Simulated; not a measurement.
Values are calculated unless marked as measured or tabulated.
Species: Tb IV. Configuration: [Kr] 4d10 4f8 5s1.5 5p6 5d0.5 (fractional occupations, a model configuration). Level of theory: scalar-relativistic Kohn-Sham, r2SCAN, spin-polarised, spherical densities, finite nucleus; open shells are filled with parallel spins first (spin-orbit coupling, left out, can overturn this in heavy ions); meta-GGA in the generalised Kohn-Sham scheme; Fermi nuclear charge, rms radius 5.06 fm (a radial shooting solver on a logarithmic mesh with Libxc functionals).

Normalised radial functions P(r) = r R(r), r in bohr:

r           5s up  4f down
0.001377   0.0591   0.0000
0.002137   0.0823   0.0000
0.003292   0.1103   0.0000
0.005071   0.1404   0.0000
0.007812   0.1631   0.0000
0.01213    0.1590   0.0001
0.01868    0.0990   0.0003
0.02878   -0.0369   0.0016
0.04433   -0.2073   0.0070
0.06828   -0.2497   0.0277
0.106      0.0227   0.0974
0.1633     0.3687   0.2749
0.2515     0.1123   0.6016
0.3875    -0.5250   0.9668
0.6016    -0.1480   1.0901
0.9267     0.8659   0.8549
1.427      0.9258   0.4936
2.199      0.3280   0.2018
3.414      0.0332   0.0471
5.259      0.0007   0.0047

5s up: eigenvalue -81.101 eV, 4 radial nodes at r = 0.0261, 0.103, 0.270, 0.640 bohr, <r> = 1.29 bohr, 90 % of the charge inside 1.85 bohr. 4f down: eigenvalue -31.691 eV, 0 radial nodes, <r> = 0.842 bohr, 90 % of the charge inside 1.45 bohr.

The run behind this took 0.39 s on one thread (processor not recorded).
